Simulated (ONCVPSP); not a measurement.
# LDA (Perdew-Wang 92) ONCV dataset for Ge, scalar-relativistic all-electron reference.

germanium, optimised norm-conserving Vanderbilt (ONCV), made with ONCVPSP 4.0.1 (LDA (Perdew-Wang 92), scalar-relativistic). Core [Ar] 3d10, reference 4s2 4p2. Waves: 4s: rc 1.40 bohr, ncon 4, nbas 9, qcut 5.1 1/bohr, 2 projectors, debl 3.4 Ha; 4p: rc 2.40 bohr, ncon 4, nbas 7, qcut 3.4 1/bohr, 2 projectors, debl 3.9 Ha. Local part: polynomial inside 1.20 bohr (lpopt 5, dvloc0 1 Ha). Core correction: polynomial model core, fcfact 0.35.

Calculated quality:

- Cutoffs needed: 9.1 Ha and 105 Ha (the cutoffs (Ha) at which the residual kinetic energy of the hardest occupied pseudo-wave falls to 1 and 0.1 mHa per electron) The cutoffs count occupied waves only; projector 2 of the p channel, the hardest unoccupied one, needs 28 Ha at the loose tolerance.
- Ghost test: ghosts flagged at negative energy: s at -541.2 eV; GHOST(+) flagged for p at 170.2 eV, s at 200.9 eV; a true bound ghost makes a file unfit for plane-wave use
- Largest excitation error: -291 meV (all-electron minus pseudo) for 4s1 4p0, out of 4 test configurations
- rms error of d²Exc/dni dnj: 7.93 mHa without and 0.64 mHa with the model core

Generation and tests took about 3 s on one core of a shared server CPU.
